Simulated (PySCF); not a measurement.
**Diatomics of P with the sixth-period p block**

PBE0 with triple-zeta basis sets in PySCF, for the lowest determinant that a PBE0 search found; no spin–orbit coupling. De refers to high-spin ground-configuration atoms. A positive dipole means M(−)P(+).

| M | basis | state (unpaired electrons) | Re (Å) | ωe (cm⁻¹) | De (eV) | μ (D) |
| --- | --- | --- | --- | --- | --- | --- |
| Tl | x2c-TZVPPall | triplet (π ↑↑) | 2.701 | 236 | 1.90 | -2.80 |
| Pb | x2c-TZVPPall | doublet (π ↑) | 2.401 | 385 | 2.63 | -2.82 |
| Bi | def2-TZVPP | singlet (closed shell) | 2.260 | 493 | 3.03 | -2.15 |
| At | x2c-TZVPPall | triplet (π ↑↑) | 2.462 | 352 | 2.38 | -0.44 |

The shortest bond is that of BiP (2.260 Å), the longest that of TlP (2.701 Å). BiP is bound most strongly (3.03 eV) and TlP least (1.90 eV).

The rows differ in basis set, which adds steps of its own.

Relativity is treated differently too: Tl spin-free X2C; Pb spin-free X2C; Bi scalar-relativistic core potentials; At spin-free X2C.

The state changes along the series, so neighbouring rows are not always alike in their bonding.

These are scalar-relativistic numbers at best; spin–orbit coupling would shift them, the dissociation energy most. States were picked by a PBE0 search and need not be the measured ground states.
